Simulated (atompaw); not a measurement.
In: variants of one PAW (atompaw) potential

Base potential:

* Element: indium
* Generator: atompaw 4.2.0.5
* Type: PAW
* Functional: PBEsol
* Relativity: scalar-relativistic
* Frozen core: [Kr] 4d10
* Valence charge: 3
* Reference configuration: 5s2 5p1
* Partial waves: 5s (bound): rc 2.25 bohr; 5s channel at 3.3 Ry: rc 2.80 bohr; 5p (bound): rc 2.80 bohr; 5p channel at 0.25 Ry: rc 2.80 bohr; 5d channel at 0.45 Ry: rc 2.05 bohr; 5d channel at 2.55 Ry: rc 2.80 bohr
* Local potential: troulliermartins scheme with l = 3 at -0.5 Ry, radius 2.20 bohr
* Core correction: smooth core density matched at 2.60 bohr
* Augmentation charge: sinc compensation charge, radius 2.45 bohr; PAW radius 2.80 bohr; waves and projectors: custom polynom2 7 10 vanderbiltortho

All-electron outer shells of the reference configuration (PBEsol, scalar-relativistic, ld1.x):

| shell | level (eV) | outermost node (bohr) | outermost maximum (bohr) |
| --- | --- | --- | --- |
| 4p | -78.02 | 0.42 | 0.82 |
| 4d | -18.59 | 0.40 | 0.94 |
| 5s | -8.25 | 1.02 | 2.16 |
| 5p | -2.52 | 1.14 | 2.85 |

Cutoffs, loose and tight: the cutoffs (Ry, on a coarse ladder) from which the occupation-weighted sum of valence levels, in a spherical-Bessel basis at the reference potential, stays within 10 and 1 mRy of its value at 400 Ry. They see the waves, projectors and local potential, not the compensation charge or the core. A dash means not determined.

A true bound ghost makes a file unfit for plane-wave use even where its test errors are small: the radial tests pick states by their node count and pass the ghost by.

| change | outcome | cutoff, loose | cutoff, tight | bound ghosts |
| --- | --- | --- | --- | --- |
| base | generated | 8 Ry | 12 Ry | s |
| wave 5s channel at 3.3 Ry: rc 2.80 bohr becomes 5s channel at -0.47 Ry: rc 2.80 bohr | failed: atompaw: The overlap operator has at least one negative eigenvalue! | – | – | – |
| wave 5s channel at 3.3 Ry: rc 2.80 bohr becomes 5s channel at -0.34 Ry: rc 2.80 bohr | failed: atompaw: The overlap operator has at least one negative eigenvalue! | – | – | – |
| wave 5s channel at 3.3 Ry: rc 2.80 bohr becomes 5s channel at 0.21 Ry: rc 2.80 bohr | generated | 8 Ry | 18 Ry | s |
| wave 5s channel at 3.3 Ry: rc 2.80 bohr becomes 5s channel at 0.91 Ry: rc 2.80 bohr | generated | 8 Ry | 18 Ry | s |
| wave 5s channel at 3.3 Ry: rc 2.80 bohr becomes 5s channel at 3 Ry: rc 2.80 bohr | generated | 8 Ry | 12 Ry | s |

(1) What comes out with this change to the base: wave 5s channel at 3.3 Ry: rc 2.80 bohr becomes 5s channel at 9.23 Ry: rc 2.80 bohr?

Results:

(1) outcome: generated; cutoff, loose: 8 Ry; cutoff, tight: 12 Ry; bound ghosts: none.

Time and hardware: 7 timed runs behind this (2 unconverged or failed) lasted 3.4 to 3.7 s of wall time each (median 3.7 s), on one thread (processor not recorded).
